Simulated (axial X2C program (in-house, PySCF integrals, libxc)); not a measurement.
# GaAt with a deliberately poor setting

Computed with an in-house all-electron X2C program for linear molecules (integrals from PySCF).

The run was started with this input:
```json
{
 "zs": [
  85,
  31
 ],
 "q": 0,
 "bas": [
  "dyall-v2z",
  "dyall-v2z"
 ],
 "levels": [
  "PBE0",
  "HF",
  "PBE",
  "B97-3"
 ],
 "cc": false,
 "r0": 2.71,
 "npts": 10,
 "nst": 2,
 "ntry": 6,
 "opt": {
  "nrad": 45,
  "nth": 14
 }
}
```
```bash
python so2c.py task.json out
```

Keys: zs atomic numbers; q charge; bas basis sets; levels methods; cc coupled cluster on or off; r0 starting distance in Å; npts points on the curve; nst determinants followed; ntry starts of the search; nrad radial grid points; nth angular grid points. HF also brings MP2.

Q: One numerical setting was spoiled on purpose. Which, and what came out?

A: Integration grid too coarse. The grid acts on the functional rows and the state search only. States: spin-free M_S = 0, Λ = 0; 2c Ω = 0. The apparent results, which are not to be taken for properties of GaAt:

| Hamiltonian | level | points converged | Re (Å) | ωe (cm⁻¹) | De (eV) | curve-fit residual (μEh) |
| --- | --- | --- | --- | --- | --- | --- |
| spin-free | PBE0 | 10 of 10 | 2.685 | 198 | 3.52 | 6.1 |
| spin-free | HF | 10 of 10 | 2.727 | 183 | 2.41 | 0.0097 |
| spin-free | MP2 | 10 of 10 | 2.668 | 198 | 3.35 | 0.068 |
| spin-free | PBE | 10 of 10 | 2.702 | 195 | 3.65 | 8.2 |
| spin-free | B97-3 | 10 of 10 | 2.709 | 193 | 3.41 | 7.5 |
| 2c | PBE0 | 10 of 10 | 2.705 | 191 | 2.78 | 6 |
| 2c | HF | 10 of 10 | 2.744 | 178 | 1.68 | 0.01 |
| 2c | MP2 | 10 of 10 | 2.684 | 193 | 2.65 | 0.077 |
| 2c | PBE | 10 of 10 | 2.725 | 187 | 2.93 | 8 |
| 2c | B97-3 | 10 of 10 | 2.729 | 186 | 2.67 | 7 |

Run times: 11 timed runs behind this (inputs of 2 atoms) took 1.3 to 22 s of wall time each (median 5.4 s), on one thread of Arm Neoverse N1. The hosts were shared with other jobs, which can slow a run.
